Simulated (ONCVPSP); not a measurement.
**Building the ONCV potential for At (Z = 85) (PBE, scalar-relativistic).**

* Element: astatine
* Generator: ONCVPSP 4.0.1
* Type: optimised norm-conserving Vanderbilt (ONCV)
* Functional: PBE
* Relativity: scalar-relativistic
* Frozen core: [Xe] 4f14 5d10
* Valence charge: 7
* Reference configuration: 6s2 6p4 (charge +1)
* Partial waves: 6s: rc 1.35 bohr, ncon 4, nbas 8, qcut 5.4 1/bohr, 2 projectors, debl 2.2 Ha; 6p: rc 1.95 bohr, ncon 3, nbas 7, qcut 5.1 1/bohr, 2 projectors, debl 3.4 Ha; d scattering state at 0.36 Ha: rc 2.05 bohr, ncon 3, nbas 7, qcut 4.9 1/bohr, 2 projectors, debl 0.7 Ha
* Local potential: polynomial inside 0.95 bohr (lpopt 5, dvloc0 6 Ha)
* Core correction: Teter function, fcfact 2.75, rcfact 1.8

Q: Is a potential produced?

A: No. ONCVPSP 4.0.1 stopped with "optimize: ERROR ps0norm > uunorm, code will stop": the continuity conditions at rc already need more norm inside rc than the all-electron wave has, so norm conservation cannot be met. It happened in the s channel.

Timing: the ONCVPSP run behind this lasted 0.29 s of wall time on one thread (processor not recorded).
